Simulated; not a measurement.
Results of a calculation; reference values are marked as such.
All-electron atom: the americium ion Am78+ in [Ne] 3s1 3p6 (not the ground configuration). Code: a radial shooting solver on a logarithmic mesh with Libxc functionals. Model: scalar-relativistic Kohn-Sham, XLYP, spin-polarised, spherical densities, finite nucleus; open shells are filled with parallel spins first (spin-orbit coupling, left out, can overturn this in heavy ions); Fermi nuclear charge, rms radius 5.9048 fm.

Local quantities along the radius. ELF = 1/(1 + alpha^2) is the electron localisation function; alpha = (tau - tau_W)/tau_unif compares the Pauli kinetic energy density with that of the uniform gas (summed over spins); 4 pi r^2 rho is in e/bohr; r v_xc is r times the local exchange-correlation potential of spin up (hartree bohr); -r V(r) is the screened charge that the Kohn-Sham potential of spin up presents (atomic units). tau is taken from the large components.

r (bohr)	ELF	alpha	4 pi r^2 rho	r v_xc	-r V(r)
0.0009054	1.000	0.01988	22.55	-0.1692	94.68
0.001115	1.000	0.02201	29.30	-0.1859	94.58
0.001384	0.999	0.02492	38.04	-0.2066	94.46
0.001717	0.999	0.02888	48.74	-0.2309	94.31
0.002131	0.999	0.03441	61.48	-0.2588	94.13
0.002624	0.998	0.04201	75.47	-0.2891	93.92
0.003256	0.997	0.05369	91.23	-0.3236	93.66
0.004042	0.995	0.07187	107.1	-0.3603	93.33
0.004976	0.990	0.1001	121.0	-0.3963	92.96
0.006176	0.978	0.1500	131.8	-0.4325	92.51
0.007665	0.946	0.2394	137.0	-0.4651	91.98
0.009437	0.865	0.3957	135.8	-0.4910	91.38
0.01171	0.685	0.6783	129.3	-0.5116	90.67
0.01454	0.463	1.078	122.0	-0.5286	89.86
0.01804	0.352	1.358	120.6	-0.5520	88.94
0.02221	0.400	1.224	130.1	-0.6068	87.98
0.02757	0.581	0.8499	149.8	-0.7066	86.94
0.03421	0.752	0.5745	167.5	-0.8033	85.83
0.04212	0.819	0.4702	166.2	-0.8557	84.72
0.05228	0.763	0.5567	137.1	-0.8467	83.57
0.06489	0.439	1.130	93.99	-0.7809	82.46
0.07989	0.174	2.176	66.40	-0.7107	81.45
0.09915	0.326	1.437	64.45	-0.8210	80.64
0.1231	0.734	0.6027	68.95	-0.9738	79.98
0.1527	0.840	0.4369	54.56	-0.9395	79.36
0.188	0.768	0.5496	28.04	-0.7716	78.90
0.2334	0.457	1.089	8.125	-0.5454	78.57
0.2896	0.079	3.416	1.219	-0.5013	78.50
0.3566	0.003	16.92	0.09334	-0.5590	78.56
0.4426	0.000	162.9	0.002613	-4.149	82.15

On this mesh the ELF has minima near r = 0.018, 0.080 bohr, which separate the shells, and maxima near 0.042 (0.82), 0.15 (0.84).

Cost: the run behind this took 0.17 s of wall time on one thread (processor not recorded).
